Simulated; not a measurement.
## Ligand exchange: CH3Br + C2H6MgO → CH4O + C2H5BrMg

Species: CH3Br `CBr`, singlet; C2H6MgO `C[CH2][Mg][OH]`, singlet; CH4O (methanol) `CO`, singlet; C2H5BrMg `C[CH2][Mg][Br]`, singlet. The partners trade Br for OH: C–Br and Mg–OH bonds give way to C–OH and Mg–Br.

Shapes, held fixed at every level: PBE0-D4/def2-TZVP. Programs: an electronic-structure code. The zero-point and thermal change to 298 K, harmonic and unscaled (PBE0-D4/def2-TZVP), is +6.8 kJ/mol.

| level | kind | ΔH(298 K) (kJ/mol) | less CCSD(T)/def2-TZVPP | core time (sum over the molecules) |
| --- | --- | --- | --- | --- |
| HF/def2-TZVPP | Hartree–Fock | -73.6 | -28.2 | – |
| B3LYP-D4/def2-TZVPP | global hybrid | -45.5 | -0.1 | 32 s |
| PBE0-D4/def2-TZVPP | global hybrid | -54.5 | -9.1 | 21 s |
| wB97X-V/def2-TZVPP | range-separated hybrid | -50.6 | -5.2 | 61 s |
| B2PLYP/def2-TZVPP | double hybrid | -44.4 | +1.0 | 37 s |
| MP2/def2-TZVPP | perturbation theory | -38.5 | +6.9 | – |
| CCSD(T)/def2-TZVPP | coupled cluster or CI | -45.4 | 0.0 | 10 min |

The highest level, CCSD(T)/def2-TZVPP, gives ΔH(298 K) = -45.4 kJ/mol; the levels span -73.6 to -38.5. The column of differences is taken from that level and isn't an error. No measured value is set beside it here. Relativity is left out for Br. Outer-core shells of Br, Mg are correlated in most correlated rows, in sets that cover them unevenly. Core time is wall time times threads, on shared x86 and Arm servers, and rough.

Time and hardware: 24 timed runs behind this (inputs of 5 to 10 atoms) needed 1.2 s to 1.7 min of wall time each (median 4 s), on 2 to 4 threads of Arm Neoverse V1 or Intel Xeon Platinum 8175M (where recorded). For example: PBE0-D4/def2-TZVPP single point (4 runs), 1.2 to 2.2 s each; PBE0-D4/def2-TZVP vibrational analysis (4 runs), 26 s to 1.7 min each. Each time covers all that its run computed. Some hosts were shared, and the program was a development build.
